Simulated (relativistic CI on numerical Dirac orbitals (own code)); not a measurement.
# Slater and spin-orbit integrals, Pa²⁹⁺

These numbers are calculated, not measured: Dirac-Coulomb-Breit CI, KLI orbitals optimised for each configuration, model QED, unscaled Slater integrals (own radial code, finite nucleus).

Slater integrals F^k, G^k are unscaled and averaged over j, outside the closed core [Kr] 4d10; ζ comes from projecting the Hamiltonian with its Breit term on Σ l·s of the shell.

- 4f¹⁴5s5p: G^1(5s,5p) = 200210, ζ(5p) = 358510 cm⁻¹; <r>(5s) = 0.6263, <r^2>(5s) = 0.4371, <r>(5p) = 0.6742, <r^2>(5p) = 0.5084 (bohr units).
- 4f¹⁴5s5d: G^2(5s,5d) = 136890, ζ(5d) = 39591 cm⁻¹; <r>(5s) = 0.6263, <r^2>(5s) = 0.437, <r>(5d) = 0.73, <r^2>(5d) = 0.5987 (bohr units).
- 4f¹⁴5s5f: G^3(5s,5f) = 96717, ζ(5f) = 6769.8 cm⁻¹; <r>(5s) = 0.6259, <r^2>(5s) = 0.4366, <r>(5f) = 0.7844, <r^2>(5f) = 0.6981 (bohr units).

Averages of the first 10 configurations, taken without configuration mixing, which lowers the lowest level and can move excited configurations by several eV; other configurations of the list can lie among them:

| Configuration | Parity | States | Average energy above the lowest level (eV) |
| --- | --- | --- | --- |
| 4f¹⁴5s² | even | 1 | 1.1 |
| 4f¹⁴5s5p | odd | 12 | 107.0 |
| 4f¹⁴5s5d | even | 20 | 241.5 |
| 4f¹⁴5s5f | odd | 28 | 373.2 |
| 4f¹³5s²5p | even | 84 | 241.5 |
| 4f¹⁴5p5d | odd | 60 | 351.4 |
| 4f¹⁴5s5g | even | 36 | 485.3 |
| 4f¹³5s²5d | odd | 140 | 379.1 |
| 4f¹⁴5p² | even | 15 | 219.8 |
| 4f¹³5p³ | even | 280 | 467.5 |

Run time: the run behind this took 2 s of wall time on one thread of Intel Xeon 6975P-C (Granite Rapids). The host was shared, so the time is rough.
